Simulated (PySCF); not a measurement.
From one molecule to another.

First species: C₆H₈FN.
InChI=1S/C6H8FN/c1-3-6(4-8)5(2)7/h3-4,8H,1H2,2H3/b6-5-,8-4+

Second species: C7H11OP.
Atom-mapped SMILES: `[CH3:1][c:2]1[o:3][cH:4][c:5]([CH:6]([CH3:7])[CH3:8])[p:9]1` (hydrogens: H10, H11, H12 on C1; H13 on C4; H14 on C6; H15, H16, H17 on C7; H18, H19, H20 on C8)

Structure used (GFN2-xTB), in Å, numbered top down from 1:
```xyz
20
C7H11OP angstrom
C      3.8243    0.1756   -0.1595
C      2.3330    0.1246   -0.1233
O      1.7516   -0.7494   -0.9583
C      0.4184   -0.7187   -0.8571
C     -0.0858    0.1642    0.0419
C     -1.5413    0.3807    0.3383
C     -2.1734   -0.9011    0.8824
C     -2.2789    0.8661   -0.9101
P      1.2417    1.0401    0.8393
H      4.1687    1.1350   -0.5447
H      4.1963   -0.6167   -0.8052
H      4.2374    0.0486    0.8395
H     -0.1062   -1.4008   -1.5018
H     -1.6146    1.1570    1.1086
H     -3.2140   -0.7259    1.1459
H     -2.1339   -1.6927    0.1376
H     -1.6430   -1.2364    1.7710
H     -1.8158    1.7715   -1.2959
H     -3.3183    1.0826   -0.6740
H     -2.2514    0.1063   -1.6874
```

Levels: PBE0/pcSseg-1 for dipole moment, HOMO energy, LUMO energy and HOMO–LUMO gap; GFN2-xTB for rotational constant A and rotational constant C. Geometries: GFN2-xTB. Each structure is a single optimised conformer of the isolated species, non-relativistic unless stated. Electronic properties by PySCF.

The conformers computed, where there is a choice (atom-mapped SMILES and torsion angles):
- `[H]/[N:5]=[CH:4]/[C:3]([CH:2]=[CH2:1])=[C:6](/[CH3:7])[F:8]`: C1–C2–C3–C4 14°, C2–C3–C4–N5 4°
- `[CH3:1][c:2]1[o:3][cH:4][c:5]([CH:6]([CH3:7])[CH3:8])[p:9]1`: C4–C5–C6–C7 62°

```json
{"property": "dipole moment", "column X": "0.94 D", "column Y": "1.81 D"}
{"property": "HOMO energy", "column X": "-6.38 eV", "column Y": "-6.53 eV"}
{"property": "LUMO energy", "column X": "-0.60 eV", "column Y": "-1.21 eV"}
{"property": "HOMO–LUMO gap", "column X": "5.78 eV", "column Y": "5.32 eV"}
{"property": "rotational constant A", "column X": "3.126 GHz", "column Y": "3.066 GHz"}
{"property": "rotational constant C", "column X": "0.773 GHz", "column Y": "1.067 GHz"}
```

(1) Which column belongs to which species?

(2) How does each property change from the first species to the second?

Answers

(1) Column X is the second species and column Y the first. The first has 16 atoms and 60 electrons, the second 20 and 76.

(2) dipole moment -0.87 D; HOMO energy +0.15 eV; LUMO energy +0.61 eV; HOMO–LUMO gap +0.46 eV; rotational constant A +0.060 GHz; rotational constant C -0.294 GHz.

On the first: The dipole equals about 6.0 × 10⁻³⁰ C·m (1 D = 3.33564 × 10⁻³⁰ C·m).

On the second: The dipole equals about 3.1 × 10⁻³⁰ C·m (1 D = 3.33564 × 10⁻³⁰ C·m). GFN2-xTB frequencies show an imaginary mode (87i cm⁻¹), so this geometry is no minimum at that level.

Of two timed runs behind this (PBE0/pcSseg-1 NMR shielding; inputs of 16 to 20 atoms), the shorter took 22 s of wall time and the longer 42 s, on one thread of Arm Neoverse V1 (where recorded). Some hosts were shared, so the times are rough.
